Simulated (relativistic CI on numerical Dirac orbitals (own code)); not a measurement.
Cf20+: computed level list

Method of calculation: Dirac-Coulomb-Breit CI, separate exchange-only KLI orbitals for each configuration, model QED (radiative potential, 1s self-energy scaled to tabulated hydrogen-like ionisation energies), unscaled Slater integrals (own radial code, finite nucleus).

Configurations in the expansion (outside the closed core [Kr] 4d10 4f14): 5s2.5p6.5d10, 5s2.5p6.5d9.5f, 5s2.5p6.5d9.6s, 5s2.5p6.5d9.5g, 5s2.5p6.5d9.6p, 5s2.5p5.5d10.5f, 5s2.5p6.5d9.6d, 5s2.5p5.5d10.5g, 5s.5p6.5d10.5f, 5s2.5p5.5d10.6s, 5s2.5p6.5d9.7s, 5s2.5p6.5d9.6f, 5s2.5p6.5d9.7p, 5s2.5p5.5d10.6p, 5s.5p6.5d10.5g, 5s2.5p6.5d9.7d, 5s2.5p6.5d9.6g, 5s2.5p6.5d9.8s. Double excitations out of closed p, d and f shells are left out; levels of such configurations are missing from the list, as are those of other unlisted configurations, and high levels can miss mixing partners.

| No. | Configuration | Term | J | E (cm⁻¹) | % | Lifetime (s) | jj configuration (%) |
| --- | --- | --- | --- | --- | --- | --- | --- |
| 1 | 5s2.5p6.5d10 | 1S | 0 | 0 | 100 |  | closed (100) |
| 2 | 5s2.5p6.5d9.6s | 3D | 3 | 972042 | 100 |  | 5d5/2^5 6s (100) |
| 3 | 5s2.5p6.5d9.6s | 1D | 2 | 980428 | 54 | 1.48e-07 | 5d5/2^5 6s (99) |
| 4 | 5s2.5p6.5d9.5f | 3P° | 0 | 1061677 | 100 | 4.75e+04 | 5d5/2^5 5f5/2 (100) |
| 5 | 5s2.5p6.5d9.5f | 3P° | 1 | 1073968 | 83 | 1.13e-09 | 5d5/2^5 5f5/2 (86) |
| 6 | 5s2.5p6.5d9.6s | 3D | 1 | 1089158 | 100 | 4.10e-05 | 5d3/2^3 5d5/2^6 6s (100) |
| 7 | 5s2.5p6.5d9.5f | 3D° | 2 | 1095325 | 47 | 2.57e-07 | 5d5/2^5 5f5/2 (74) |
| 8 | 5s2.5p6.5d9.6s | 3D | 2 | 1095409 | 54 | 1.20e-07 | 5d3/2^3 5d5/2^6 6s (100) |
| 9 | 5s2.5p6.5d9.5f | 3H° | 5 | 1095939 | 59 |  | 5d5/2^5 5f5/2 (99) |
| 10 | 5s2.5p6.5d9.5f | 3H° | 6 | 1108203 | 100 | 4.09e-02 | 5d5/2^5 5f7/2 (100) |
| 11 | 5s2.5p6.5d9.5f | 3F° | 3 | 1110625 | 58 | 1.66e-07 | 5d5/2^5 5f5/2 (89) |
| 12 | 5s2.5p6.5d9.5f | 3G° | 4 | 1114902 | 47 | 8.29e-06 | 5d5/2^5 5f5/2 (97) |
| 13 | 5s2.5p6.5d9.5f | 1D° | 2 | 1116379 | 51 | 4.52e-06 | 5d5/2^5 5f7/2 (74) |
| 14 | 5s2.5p6.5d9.5f | 3F° | 4 | 1132462 | 62 | 1.67e-06 | 5d5/2^5 5f7/2 (97) |
| 15 | 5s2.5p6.5d9.5f | 3G° | 5 | 1141389 | 79 | 3.39e-03 | 5d5/2^5 5f7/2 (100) |
| 16 | 5s2.5p6.5d9.5f | 1F° | 3 | 1147878 | 42 | 1.49e-06 | 5d5/2^5 5f7/2 (87) |
| 17 | 5s2.5p6.5d9.5f | 3D° | 1 | 1164602 | 81 | 9.96e-12 | 5d5/2^5 5f7/2 (47) |
| 18 | 5s2.5p6.5d9.5f | 3H° | 4 | 1208406 | 77 | 3.69e-05 | 5d3/2^3 5d5/2^6 5f5/2 (97) |
| 19 | 5s2.5p6.5d9.5f | 1D° | 2 | 1214291 | 47 | 2.85e-09 | 5d3/2^3 5d5/2^6 5f5/2 (63) |
| 20 | 5s2.5p6.5d9.5f | 3D° | 2 | 1227179 | 39 | 6.68e-10 | 5d3/2^3 5d5/2^6 5f7/2 (50) |
| 21 | 5s2.5p6.5d9.6p | 3P° | 2 | 1232922 | 45 | 9.20e-11 | 5d5/2^5 6p1/2 (83) |
| 22 | 5s2.5p6.5d9.6p | 3F° | 3 | 1236297 | 37 | 9.46e-11 | 5d5/2^5 6p1/2 (79) |
| 23 | 5s2.5p6.5d9.5f | 1H° | 5 | 1238819 | 44 | 3.59e-05 | 5d3/2^3 5d5/2^6 5f7/2 (99) |
| 24 | 5s2.5p6.5d9.5f | 3G° | 3 | 1242724 | 58 | 3.70e-10 | 5d3/2^3 5d5/2^6 5f5/2 (69) |
| 25 | 5s2.5p6.5d9.5f | 1F° | 3 | 1255415 | 44 | 3.67e-09 | 5d3/2^3 5d5/2^6 5f7/2 (78) |
| 26 | 5s2.5p6.5d9.5f | 3G° | 4 | 1256140 | 47 | 4.79e-07 | 5d3/2^3 5d5/2^6 5f7/2 (98) |
| 27 | 5s2.5p6.5d9.6p | 3F° | 2 | 1351209 | 78 | 7.42e-11 | 5d3/2^3 5d5/2^6 6p1/2 (99) |
| 28 | 5s2.5p6.5d9.6p | 3D° | 1 | 1355373 | 44 | 6.94e-11 | 5d3/2^3 5d5/2^6 6p1/2 (92) |
| 29 | 5s2.5p6.5d9.5f | 1P° | 1 | 1452989 | 80 | 2.01e-13 | 5d3/2^3 5d5/2^6 5f5/2 (46) |
| 30 | 5s2.5p6.5d9.6p | 3F° | 4 | 1474266 | 100 | 1.06e-11 | 5d5/2^5 6p3/2 (100) |
| 31 | 5s2.5p6.5d9.6p | 1D° | 2 | 1479686 | 50 | 1.09e-11 | 5d5/2^5 6p3/2 (99) |
| 32 | 5s2.5p6.5d9.6p | 1P° | 1 | 1483347 | 60 | 3.64e-13 | 5d5/2^5 6p3/2 (87) |
| 33 | 5s2.5p6.5d9.6p | 3D° | 3 | 1490230 | 72 | 9.75e-12 | 5d5/2^5 6p3/2 (100) |
| 34 | 5s2.5p6.5d9.6p | 3P° | 0 | 1579359 | 100 | 1.15e-11 | 5d3/2^3 5d5/2^6 6p3/2 (100) |
| 35 | 5s2.5p6.5d9.6p | 3D° | 1 | 1595152 | 48 | 5.88e-12 | 5d3/2^3 5d5/2^6 6p3/2 (99) |
| 36 | 5s2.5p6.5d9.6p | 3F° | 3 | 1596063 | 52 | 1.05e-11 | 5d3/2^3 5d5/2^6 6p3/2 (100) |
| 37 | 5s2.5p6.5d9.6p | 3D° | 2 | 1604879 | 54 | 9.92e-12 | 5d3/2^3 5d5/2^6 6p3/2 (100) |
| 38 | 5s2.5p6.5d9.6d | 3S | 1 | 1851242 | 51 | 3.42e-12 | 5d5/2^5 6d3/2 (94) |
| 39 | 5s2.5p6.5d9.6d | 3G | 4 | 1866310 | 52 | 3.07e-12 | 5d5/2^5 6d3/2 (100) |
| 40 | 5s2.5p6.5d9.6d | 3D | 2 | 1869042 | 50 | 3.19e-12 | 5d5/2^5 6d3/2 (98) |
| 41 | 5s2.5p6.5d9.6d | 3F | 3 | 1875837 | 47 | 3.06e-12 | 5d5/2^5 6d3/2 (99) |
| 42 | 5s2.5p6.5d9.6d | 1P | 1 | 1900417 | 56 | 5.18e-12 | 5d5/2^5 6d5/2 (94) |
| 43 | 5s2.5p6.5d9.6d | 3G | 5 | 1905450 | 100 | 4.69e-12 | 5d5/2^5 6d5/2 (100) |
| 44 | 5s2.5p6.5d9.6d | 3D | 3 | 1914494 | 58 | 4.81e-12 | 5d5/2^5 6d5/2 (99) |
| 45 | 5s2.5p6.5d9.6d | 1D | 2 | 1914762 | 49 | 4.90e-12 | 5d5/2^5 6d5/2 (98) |
| 46 | 5s2.5p6.5d9.6d | 3F | 4 | 1919523 | 81 | 4.77e-12 | 5d5/2^5 6d5/2 (100) |
| 47 | 5s2.5p6.5d9.6d | 3P | 0 | 1938166 | 88 | 4.16e-12 | 5d5/2^5 6d5/2 (75) |
| 48 | 5s2.5p6.5d9.6d | 3D | 1 | 1981840 | 48 | 3.23e-12 | 5d3/2^3 5d5/2^6 6d3/2 (98) |
| 49 | 5s2.5p6.5d9.6d | 3G | 3 | 1983127 | 82 | 3.03e-12 | 5d3/2^3 5d5/2^6 6d3/2 (99) |
| 50 | 5s2.5p6.5d9.6d | 3F | 2 | 1995814 | 64 | 3.13e-12 | 5d3/2^3 5d5/2^6 6d3/2 (100) |
| 51 | 5s2.5p6.5d9.6d | 3P | 1 | 2018362 | 53 | 4.76e-12 | 5d3/2^3 5d5/2^6 6d5/2 (97) |
| 52 | 5s2.5p6.5d9.6d | 3G | 4 | 2026683 | 48 | 4.76e-12 | 5d3/2^3 5d5/2^6 6d5/2 (100) |
| 53 | 5s2.5p6.5d9.6d | 3D | 2 | 2030392 | 49 | 4.81e-12 | 5d3/2^3 5d5/2^6 6d5/2 (99) |
| 54 | 5s2.5p6.5d9.6d | 3F | 3 | 2035988 | 52 | 4.78e-12 | 5d3/2^3 5d5/2^6 6d5/2 (99) |
| 55 | 5s2.5p6.5d9.6d | 1S | 0 | 2049659 | 87 | 3.10e-12 | 5d3/2^3 5d5/2^6 6d3/2 (74) |
| 56 | 5s2.5p6.5d9.5g | 3D | 1 | 2088294 | 71 | 7.73e-12 | 5d5/2^5 5g7/2 (71) |
| 57 | 5s2.5p6.5d9.5g | 3D | 2 | 2107828 | 64 | 5.53e-12 | 5d5/2^5 5g7/2 (49) |
| 58 | 5s2.5p5.5d10.6s | 3P° | 2 | 2113462 | 99 | 1.01e-12 | 5p3/2^3 6s (99) |
| 59 | 5s2.5p5.5d10.6s | 1P° | 1 | 2124414 | 65 | 4.64e-13 | 5p3/2^3 6s (99) |
| 60 | 5s2.5p6.5d9.5g | 3D | 3 | 2130961 | 45 | 3.70e-12 | 5d5/2^5 5g9/2 (66) |
| 61 | 5s2.5p6.5d9.5g | 3I | 7 | 2153557 | 100 | 1.42e-12 | 5d5/2^5 5g9/2 (100) |
| 62 | 5s2.5p6.5d9.5g | 3G | 3 | 2155343 | 37 | 2.41e-12 | 5d5/2^5 5g7/2 (72) |
| 63 | 5s2.5p6.5d9.5g | 3G | 4 | 2156060 | 46 | 2.22e-12 | 5d5/2^5 5g7/2 (51) |
| 64 | 5s2.5p6.5d9.5g | 3G | 5 | 2158164 | 68 | 2.04e-12 | 5d5/2^5 5g9/2 (76) |
| 65 | 5s2.5p6.5d9.5g | 3I | 6 | 2159665 | 55 | 1.37e-12 | 5d5/2^5 5g7/2 (99) |
| 66 | 5s2.5p6.5d9.5g | 1G | 4 | 2177148 | 49 | 1.86e-12 | 5d5/2^5 5g9/2 (58) |
| 67 | 5s2.5p6.5d9.5g | 1H | 5 | 2177922 | 43 | 1.33e-12 | 5d5/2^5 5g7/2 (91) |
| 68 | 5s2.5p6.5d9.5g | 3H | 6 | 2179120 | 80 | 1.38e-12 | 5d5/2^5 5g9/2 (99) |
| 69 | 5s2.5p6.5d9.5g | 3F | 2 | 2190472 | 66 | 1.94e-12 | 5d5/2^5 5g9/2 (54) |
| 70 | 5s2.5p5.5d10.5f | 3G | 4 | 2243868 | 39 | 9.78e-13 | 5p3/2^3 5f5/2 (75) |

Energies count from the lowest computed level; ° marks odd parity; lifetimes are radiative, by E1, M1, E2, M2, E3 decay to levels of this space only; some are left blank where a channel outside the calculation adds to the decay or the decay crosses a small, uncertain gap. Filled j subshells are mostly left out of the jj labels.

The mean weight of the leading LS term, summed over parents, in these 70 levels is 63 %, and that of the leading jj configuration (from the same eigenvectors) 88 %, so jj coupling describes them better and the LS labels are nominal.

At this charge energies of transitions that change n are usually good to better than 1 %, and those within a shell (Δn = 0) to a few per cent.

LS names give the leading component of a level, which can be under half, so a name can repeat, a term be missing and a line seem to break the LS rules.

The run behind this took 3.1 s (wall time) on one thread of Arm Neoverse N1. The host was shared, so the time is rough.
